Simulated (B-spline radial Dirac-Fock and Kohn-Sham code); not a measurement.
Compton profile of Ds⁹⁰⁺

System: darmstadtium as Ds⁹⁰⁺, configuration [Ar] 3d2 (predicted ground configuration).

Calculated with a radial B-spline solver, using the impulse approximation on configuration-average Dirac-Fock orbitals. pz is in atomic units of momentum; subshell profiles are per electron, for a selection of subshells; open shells are spread over both j values by their weights.

```csv
pz,J total,J 1s1/2,J 3p3/2,J 3d3/2,J 3d5/2
7,0.3571,0.00535,0.0264,0.0178,0.0186
10,0.3179,0.00531,0.0231,0.0176,0.0183
15,0.2397,0.00521,0.0145,0.0162,0.0167
20,0.1718,0.00507,0.00681,0.0133,0.0133
30,0.09667,0.00470,0.00165,0.00641,0.00595
40,0.06137,0.00425,0.00147,0.00242,0.00206
60,0.02636,0.00328,0.000755,0.000317,0.000229
100,0.007513,0.00175,8.82e-05,1.15e-05,6.01e-06
```

Problem. What is the peak value J(0), and which subshell contributes most to it?

Solution. J(0) = 0.3960. The 3p3/2 subshell gives the largest part, 28 %.

Mean momentum ⟨p⟩ by subshell (a.u.): 1s1/2 167, 2s1/2 59.3, 2p1/2 75.5, 2p3/2 51.7, 3s1/2 29.5, 3p1/2 34.7, 3p3/2 27.9, 3d3/2 33.0, 3d5/2 31.4.
